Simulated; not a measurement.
Basis-set extrapolation for C$_{5}$H$_{8}$O$_{2}$ (`C=CC(=O)OCC`) (PBE0-D4/def2-TZVP geometry, frozen core). Multiplicity 1, RHF reference.

```tsv
	def2-TZVPP	def2-QZVPP
HF	-343.857770	-343.873222
MP2 correlation	-1.281418	-1.371159
CCSD(T) correlation	-1.379533	not run
```

Energies in hartree. Use E(X) = E(∞) + A·exp(−7.88·√X) for Hartree–Fock and E(X) = E(∞) + B·X^(−2.97) for correlation, with X = 3 and 4, and add CCSD(T) minus MP2 of the smaller set to the MP2 limit.

Problem. What is the CCSD(T) energy at the basis-set limit?

Solution. HF limit: -343.873222 + (-0.015452) × 0.13774 = -343.87535. MP2 limit: -1.371159 + (-0.089741) × 0.74074 = -1.43763. Higher-order term: -1.379533 − (-1.281418) = -0.09811. Total: -345.41109 hartree, 109.1 kcal/mol below CCSD(T)/def2-TZVPP.

Wall time of a run on this molecule: PBE0-D4/def2-TZVP relaxation, 15 s. It ran on one NVIDIA H100 GPU, with 2 threads of AMD EPYC 7R13. Shared host and GPU; development build.
